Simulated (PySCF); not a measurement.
Choosing a molecule for a target property.

Each SMILES stands for a single optimised conformer of the isolated species, non-relativistic unless stated. Electronic properties by PySCF.

The conformers computed, where there is a choice (atom-mapped SMILES and torsion angles):
- `[CH3:1][SiH2:2][N:3]([SiH3:4])[Si@:5]([NH2:6])([OH:7])[SiH3:8]`: C1–Si2–N3–Si4 92°, Si2–N3–Si5–N6 105°, H–N6–Si5–N3 -177°, H–N6–Si5–N3 49°, H–O7–Si5–N3 58°
- `[CH2:1]=[N:2][CH2:3][C:4]([CH3:5])=[C:6]([CH3:7])[CH3:8]`: C1–N2–C3–C4 113°, N2–C3–C4–C5 -102°
- `[CH3:1][S:2][S:3][CH2:4][CH2:5][C:6]([F:7])([F:8])[F:9]`: C1–S2–S3–C4 -90°, S2–S3–C4–C5 -67°, S3–C4–C5–C6 179°, C4–C5–C6–F7 -60°
- `[CH3:1][O:2][C@@H:3]1[C@@H:4]([Cl:5])[C@@H:6]1[O:7][SiH2:8][OH:9]`: C1–O2–C3–C4 -82°, C4–C6–O7–Si8 -139°, C6–O7–Si8–O9 50°, H–O9–Si8–O7 14°
- `[CH3:1][CH2:2][O:3][c:4]1[o:5][c:6]([Cl:7])[n:8][c:9]1[F:10]`: C1–C2–O3–C4 74°, C2–O3–C4–O5 3°

Question: Wanted: HOMO–LUMO gap below 6.5 eV (PBE0/pcSseg-1) and dipole moment above 2.4 D (PBE0/pcSseg-1), at GFN2-xTB geometries. Which candidate meets both?
A. `CSSCCC(F)(F)F`
B. `Clc1nc(c(OCC)o1)F`
C. `C=NCC(C)=C(C)C`
D. `[SiH3]N([SiH2]C)[Si@@](N)([SiH3])O`
E. `CO[C@@H]1[C@@H](Cl)[C@@H]1O[SiH2]O`

Answer: B. Computed values:
```
                           species  HOMO–LUMO gap  dipole moment
                 Clc1nc(c(OCC)o1)F        6.04 eV         4.23 D
                    C=NCC(C)=C(C)C        6.27 eV         1.17 D
                     CSSCCC(F)(F)F        6.79 eV         2.05 D
[SiH3]N([SiH2]C)[Si@@](N)([SiH3])O        7.31 eV         2.26 D
CO[C@@H]1[C@@H](Cl)[C@@H]1O[SiH2]O        8.03 eV         2.54 D
```

Timing: 5 timed runs behind this (PBE0/pcSseg-1 NMR shielding; inputs of 15 to 22 atoms) took 27 to 70 s of wall time each (median 33 s), on one thread of various Arm Neoverse and Intel Xeon processors (where recorded). Some hosts were shared, so the times are rough.
